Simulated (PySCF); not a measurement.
# Deuteron quadrupole couplings in `COC[B@@H-]1OC=CC=[O+]1`

Compound: C5H9BO3.
Structure used (PBE0-D3(BJ)/def2-SVP), in Å, numbered top down from 1:
```
atom  x, y, z in Å
C1     2.4067    0.6312    0.6816
O2     1.1132    0.2720    0.3271
C3     1.0064   -0.3090   -0.9544
B4    -0.5244   -0.6412   -1.2676
O5    -1.3348    0.6633   -1.1692
C6    -1.8928    1.0198   -0.0879
C7    -2.0373    0.1926    1.0221
C8    -1.6312   -1.1288    0.8644
O9    -1.0615   -1.5790   -0.1757
H10    3.0914   -0.2416    0.7046
H11    2.3807    1.0775    1.6873
H12    2.8398    1.3744   -0.0192
H13    1.4073    0.3800   -1.7292
H14    1.6199   -1.2338   -1.0162
H15   -0.7374   -1.1467   -2.3515
H16   -2.3188    2.0347   -0.0918
H17   -2.5364    0.5331    1.9266
H18   -1.8417   -1.8779    1.6426
```

Level: PBE0/pcSseg-1 (PySCF, non-relativistic); Q(2H) = 0.00286 b; rigid geometry, the same for H and D, with no vibrational averaging.

Question: Rank these positions by the coupling χzz of a deuteron there, largest first.
A. H15 (B–H hydrogen)
B. H11 (methyl hydrogen)
C. H14 (methylene hydrogen)
D. H16 (hydrogen on carbon)
E. H17 (vinylic hydrogen)

Answer: E (211 kHz), B (193 kHz), D (187 kHz), C (183 kHz), A (130 kHz).

Q: What are Vzz, η and χzz (234.96 MHz × Q × Vzz) at all hydrogens?

A: 
```json
{"atom": "H10", "bonded to": "C1", "bond length (Å)": "1.110", "Vzz (au)": "0.2699", "η": "0.08", "χzz (kHz)": "181"}
{"atom": "H11", "bonded to": "C1", "bond length (Å)": "1.101", "Vzz (au)": "0.2872", "η": "0.07", "χzz (kHz)": "193"}
{"atom": "H12", "bonded to": "C1", "bond length (Å)": "1.109", "Vzz (au)": "0.2700", "η": "0.08", "χzz (kHz)": "181"}
{"atom": "H13", "bonded to": "C3", "bond length (Å)": "1.112", "Vzz (au)": "0.2714", "η": "0.10", "χzz (kHz)": "182"}
{"atom": "H14", "bonded to": "C3", "bond length (Å)": "1.112", "Vzz (au)": "0.2720", "η": "0.10", "χzz (kHz)": "183"}
{"atom": "H15", "bonded to": "B4", "bond length (Å)": "1.215", "Vzz (au)": "0.1929", "η": "0.04", "χzz (kHz)": "130"}
{"atom": "H16", "bonded to": "C6", "bond length (Å)": "1.101", "Vzz (au)": "0.2784", "η": "0.04", "χzz (kHz)": "187"}
{"atom": "H17", "bonded to": "C7", "bond length (Å)": "1.088", "Vzz (au)": "0.3147", "η": "0.13", "χzz (kHz)": "211"}
{"atom": "H18", "bonded to": "C8", "bond length (Å)": "1.100", "Vzz (au)": "0.2790", "η": "0.04", "χzz (kHz)": "187"}
```

Q: Average by the element that carries the hydrogen.

A: on C: 188 kHz over 8 positions, mean bond length 1.104 Å; on B: 130 kHz over 1 position, mean bond length 1.215 Å.

Q: How does χzz go with the bond length over the 8 C–H bonds?

A: A straight-line fit has a slope of -11.5 kHz for each 0.01 Å, with a correlation coefficient of -0.94, over lengths from 1.088 to 1.112 Å. The longer bonds have the smaller couplings here.

Q: Give the 2H NMR doublet splittings at H16 for a magnetic field along the z, y and x axes of the gradient: 3χ/2, 3χ(1 + η)/4, 3χ(1 − η)/4.

A: With |χ| = 187.1 kHz and η = 0.039: 281, 146 and 135 kHz, to first order and without motion.

One conformer (not necessarily the lowest) at the PBE0-D3(BJ)/def2-SVP geometry, without solvent, vibrations or thermal averaging. With a basis this small, the couplings can be 20 % off.

Time and hardware: the PBE0/pcSseg-1 NMR shielding run behind this (18 atoms in its input) needed 1.9 min (wall time) on one thread of Intel Xeon at 2.5 GHz, with a peak memory of 0.91 GiB. The host was shared with other jobs.
